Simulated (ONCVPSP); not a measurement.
# revPBE ONCV dataset for Cu (Z = 29), scalar-relativistic all-electron reference.

| Property | Result |
| --- | --- |
| Element | Cu |
| Generator | ONCVPSP 4.0.1 |
| Type | optimised norm-conserving Vanderbilt (ONCV) |
| Functional | revPBE |
| Relativity | scalar-relativistic |
| Frozen core | [Ar] |
| Valence charge | 11 |
| Reference configuration | 3d8 (charge +3) |
| Partial waves | s scattering state at 0.09 Ha: rc 1.05 bohr, ncon 3, nbas 7, qcut 5.7 1/bohr, 2 projectors, debl 0.5 Ha; p scattering state at 0.12 Ha: rc 1.00 bohr, ncon 4, nbas 8, qcut 9.3 1/bohr, 2 projectors, debl 0.5 Ha; 3d: rc 1.00 bohr, ncon 4, nbas 8, qcut 12.9 1/bohr, local |
| Local potential | the d channel |
| Core correction | polynomial model core, fcfact 0.45 |

(1) Is a potential produced?

## Answers

(1) No. ONCVPSP 4.0.1 stopped with "ERROR pspot: first pseudo wave function has node, program will stop": the optimised pseudo-wave of the first projector has a node, so the radial equation cannot be inverted for a potential. It happened in the s channel.

Run time: the ONCVPSP run behind this lasted 0.42 s of wall time on one thread (processor not recorded).
